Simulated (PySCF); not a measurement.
C8H8FeO2, neutral, multiplicity 1. Atoms are numbered in the order given.

```xyz
19

Fe    -0.1085    -0.0510     0.0000
C      1.8089    -1.0119     0.0000
C      1.6825    -0.1930     1.1527
C      1.4994     1.1611     0.7072
C      1.4994     1.1611    -0.7072
C      1.6825    -0.1930    -1.1527
H      1.9302    -2.0927     0.0000
H      1.7282    -0.5278     2.1869
H      1.3721     2.0322     1.3474
H      1.3721     2.0322    -1.3474
H      1.7282    -0.5278    -2.1869
O     -1.9425     0.5788    -2.1685
C     -1.2277     0.3384    -1.3017
O     -1.9425     0.5788     2.1685
C     -1.2277     0.3384     1.3017
C     -0.9047    -1.9294     0.0000
H     -0.5495    -2.4621    -0.8955
H     -2.0051    -1.9565     0.0000
H     -0.5495    -2.4621     0.8955
```

Geometry: B3LYP-D3(BJ)/def2-SVP. The spin state was assumed, not searched. The isomer is the one that the SMILES or the coordinates give; other isomers of the formula were not compared.

These are r2SCAN/def2-SVP run with PySCF values and carry that method's errors.

Symmetry labels are those of the subgroup Cs that the program uses (full group Cs).

Q: List the valence orbital energies around the gap with their symmetry. (The exact figures need the calculation; the answer reports its results.)

A: 
| orbital | symmetry | energy (eV) |
|---|---|---|
| HOMO−7 | A" | -9.30 |
| HOMO−6 | A' | -9.23 |
| HOMO−5 | A' | -7.43 |
| HOMO−4 | A" | -7.41 |
| HOMO−3 | A' | -6.69 |
| HOMO−2 | A' | -6.18 |
| HOMO−1 | A' | -5.53 |
| HOMO | A" | -5.37 |
| LUMO | A" | -1.88 |
| LUMO+1 | A' | -1.63 |
| LUMO+2 | A' | -0.92 |
| LUMO+3 | A" | -0.41 |
